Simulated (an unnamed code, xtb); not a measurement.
**Two structures of C2H7CuSn**

We compare a, a singlet given by its coordinates, with b, `C[CH2][SnH2][Cu]`, a singlet. Both are isolated molecules in the gas phase, relaxed with B3LYP-D3(BJ)/def2-SVP; the shapes shown needn't be the lowest conformers.

a (Å):

```xyz
11

C     1.5824   -0.7004    0.1156
C     0.0672   -0.5128    0.1342
Cu   -0.5302    1.0996   -0.7610
Sn   -1.0741    0.6702   -3.1514
H     2.1201    0.1964    0.4654
H     1.9549   -0.9218   -0.8971
H     1.8994   -1.5369    0.7681
H    -0.3084   -0.3111    1.1577
H    -0.4589   -1.4119   -0.2209
H     0.6414    1.0884   -3.4787
H    -1.1145    2.2099   -1.8638
```

Close contacts (Å): C1–C2 1.53, C2–Cu3 1.94, Cu3–Sn4 2.49, C1–H5 1.10, C1–H6 1.10, C1–H7 1.11, C2–H8 1.11, C2–H9 1.10, Cu3–H11 1.67, Sn4–H10 1.80, Sn4–H11 2.01.

b (Å):

```json
{"atom": "C", "x (Å)": "-1.6642", "y (Å)": "-0.8614", "z (Å)": "0.9796"}
{"atom": "C", "x (Å)": "-0.2533", "y (Å)": "-1.3686", "z (Å)": "0.6916"}
{"atom": "Cu", "x (Å)": "-1.3984", "y (Å)": "-4.7053", "z (Å)": "2.1786"}
{"atom": "Sn", "x (Å)": "-0.1682", "y (Å)": "-3.5451", "z (Å)": "0.3901"}
{"atom": "H", "x (Å)": "-2.0902", "y (Å)": "-1.3452", "z (Å)": "1.8751"}
{"atom": "H", "x (Å)": "-2.3515", "y (Å)": "-1.0700", "z (Å)": "0.1427"}
{"atom": "H", "x (Å)": "-1.6840", "y (Å)": "0.2290", "z (Å)": "1.1538"}
{"atom": "H", "x (Å)": "0.4332", "y (Å)": "-1.1373", "z (Å)": "1.5216"}
{"atom": "H", "x (Å)": "0.1651", "y (Å)": "-0.9035", "z (Å)": "-0.2160"}
{"atom": "H", "x (Å)": "1.5016", "y (Å)": "-4.0062", "z (Å)": "0.2772"}
{"atom": "H", "x (Å)": "-0.8476", "y (Å)": "-3.8645", "z (Å)": "-1.1772"}
```

Task: Estimate E(b) − E(a) at the level CCSD(T)/def2-SVP + ΔMP2/def2-TZVPP.

Result: Calculated at CCSD(T)/def2-SVP + ΔMP2/def2-TZVPP: E(b) − E(a) = −7.2 kcal/mol, so structure b lies lower.

The same difference at several levels:

```csv
level,geometry,E(b) − E(a) (kcal/mol),departure from the last row (kcal/mol),"job, with rough time for the two"
B3LYP-D3(BJ)/def2-SVP,B3LYP-D3(BJ)/def2-SVP,−2.5,+4.7,"optimisation, 2.1 min"
HF/def2-SVP,B3LYP-D3(BJ)/def2-SVP,−31.5,−24.3,part of the CCSD(T) run
MP2/def2-SVP,B3LYP-D3(BJ)/def2-SVP,−4.9,+2.3,part of the CCSD(T) run
CCSD(T)/def2-SVP,B3LYP-D3(BJ)/def2-SVP,−7.9,−0.7,single point
CCSD(T)/def2-SVP + ΔMP2/def2-TZVPP,B3LYP-D3(BJ)/def2-SVP,−7.2,,"single point, 1.7 min"
```

None of the levels shown reverses the order. The largest departure from CCSD(T)/def2-SVP + ΔMP2/def2-TZVPP is that of HF/def2-SVP, 24.3 kcal/mol. Levels run at GFN2-xTB geometries aren't shown. The last row adds to CCSD(T) the change of the MP2 difference between the two basis sets, here +0.7 kcal/mol.

With harmonic frequencies from B3LYP-D3(BJ)/def2-SVP (ideal gas, rigid rotor, one conformer each, 298.15 K, 1 atm): on the last row, ΔE + ΔZPE = −6.0 kcal/mol. A mode under 50 cm⁻¹ makes harmonic enthalpies and free energies unreliable, so none is given.

The T1 diagnostic of structure a is large, so the coupled-cluster value is less sure. The correlated steps freeze 11 core orbitals; the filled d shell of Sn is correlated; the last core shell of Cu is correlated, in a basis made for valence electrons. Atoms past krypton carry core potentials in the def2 sets and no spin–orbit term is included. Programs: unnamed code; the last row on 2 threads of Arm Neoverse V2 on a shared host.

Timing: 14 timed runs behind this (inputs of 11 atoms), on 2 threads of Arm Neoverse V2. The machines were shared with other jobs. The unnamed code was a development build.
